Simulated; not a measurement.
Consider the formal exchange of groups at the Se–C bond: `O=CC([SiH3])[SeH]` + `C=CCN` → `C=C([SeH])CN` + `O=CC[SiH3]`.

Calculated with an electronic-structure code (gas phase, PBE0-D4/def2-TZVP geometries, no zero-point term in ΔE). CCSD(T)/CBS is the MP2 limit (def2-TZVPP, def2-QZVPP) plus CCSD(T) − MP2 in def2-TZVPP, frozen cores. DFT in def2-TZVPP. B3LYP here is the variant with VWN-RPA as its local correlation; programs differ in this. For Se outer-core shells are correlated without core-valence functions, which leaves a few kJ/mol of doubt a bond. Scalar relativity is left out up to krypton. One conformer a species, not always the lowest.

Problem. Is it downhill or uphill in electronic energy at CCSD(T)/CBS, and by how much? (Best estimate.)

Solution. Computed: Downhill: ΔE = -16.5 kJ/mol.

Problem. What do these levels give: r2SCAN-D4, PBE, B3LYP, SCS-MP2/def2-TZVPP, HF/CBS(def2), MP2/CBS(def2)? (Estimate.)

Solution. The program gave: r2SCAN-D4 -20.3, PBE -19.1, B3LYP -18.9, SCS-MP2/def2-TZVPP -19.6, HF/CBS(def2) -17.8, MP2/CBS(def2) -17.8 kJ/mol.

Largest T1 diagnostic among the species: 0.014.

Wall times of runs on species here (10 to 12 atoms): PBE0-D4/def2-TZVPP single point (4 runs), 1.9 to 4.7 s each; CCSD(T)/def2-TZVPP single point (4 runs), 61 s to 7.2 min each. They ran on 2 to 4 threads of Arm Neoverse V1 (where recorded). Some hosts were shared, and the program was a development build.
